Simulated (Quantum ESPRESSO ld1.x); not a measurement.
The numbers below are computed, except where a source is named.
Cf23+, configuration [Xe] 4f14 5d7 (the NIST ground configuration).

Code: ld1.x of Quantum ESPRESSO 7.5. Model: scalar-relativistic Kohn-Sham, revPBE, spin-unpolarised, spherical densities, point nucleus.

Energy parts (eV):
part                      energy
total                  -891382.9
kinetic                1083871.7
electron-nucleus      -2246739.8
Hartree                 285325.0
exchange-correlation    -13839.7

Orbitals (lengths in bohr, moments of r in powers of bohr):
orbital	occ.	eigenvalue (eV)	<r^2>	<r>	<1/r>
1s	2	-136398	0.0002169	0.01236	139.0
2s	2	-26591.0	0.003215	0.05189	32.76
2p	6	-21624.6	0.002992	0.04936	26.21
3s	2	-7258.79	0.02062	0.1341	11.98
3p	6	-5901.59	0.02276	0.1400	10.17
3d	10	-4848.47	0.01906	0.1278	9.359
4s	2	-2313.58	0.09343	0.2878	5.260
4p	6	-1870.24	0.1110	0.3128	4.540
4d	10	-1468.14	0.1195	0.3226	4.105
4f	14	-1058.09	0.1127	0.3119	3.776
5s	2	-920.927	0.3646	0.5720	2.495
5p	6	-771.208	0.4489	0.6340	2.174
5d	7	-622.807	0.5457	0.6970	1.919

The highest occupied level is 5d at -622.81 eV. For comparison, the ionisation energy in NIST's Atomic Spectra Database is 630 eV (theoretical). In exact Kohn-Sham theory the highest level is minus the ionisation energy, but local and semilocal functionals leave it too shallow, through self-interaction and a potential that decays too fast; potentials with the right tail come closer.

Run on one thread of a shared host, so times are rough (Intel(R) Xeon(R) Processor @ 2.60GHz): 0.8 s of CPU time, 0.86 s wall, 33 iterations on 2149 mesh points.

Beside tabulated values, note that spin-unpolarised runs miss the spin-polarisation part of the exchange energy of open shells, and scalar-relativistic runs lack spin-orbit coupling.
